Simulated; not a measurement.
Ionisation ladder of neptunium, from Np XIII to Np XV. Each ion is in the ground configuration listed by NIST, and IE = E(next ion) - E(this ion). Calculated with a radial shooting solver on a logarithmic mesh with Libxc functionals: scalar-relativistic Kohn-Sham, PBE, spin-polarised, spherical densities, finite nucleus; open shells are filled with parallel spins first (spin-orbit coupling, left out, can overturn this in heavy ions); Fermi nuclear charge, rms radius 5.7436 fm.

species       configuration  E (hartree)  IE, Delta-SCF (eV)  <r> HOMO (bohr)  IE, NIST (eV)    kind  error (eV)
Np XIII            [Hg] 6p1  -28712.7753              185.21             1.44            196  theory       -10.8
Np XIV                 [Hg]  -28705.9688              237.87             1.26            233  theory        +4.9
Np XV    [Xe] 4f14 5d10 6s1  -28697.2274              256.66             1.24            252  theory        +4.7

Reference values: NIST Atomic Spectra Database (exp. = measured, semi-emp. = semi-empirical, theory = theoretical value adopted there). The ionisation energy per charge of the ion left behind rises most, in proportion, at Np XIV ([Hg]), from 14.247 to 16.991 eV. Open shells are spherical and high-spin; term and fine-structure splittings are not resolved. Spin-orbit splitting is averaged out at the scalar-relativistic level.

Time and hardware: 4 timed runs behind this needed 0.23 to 2.7 s of wall time each, on one thread (processor not recorded).
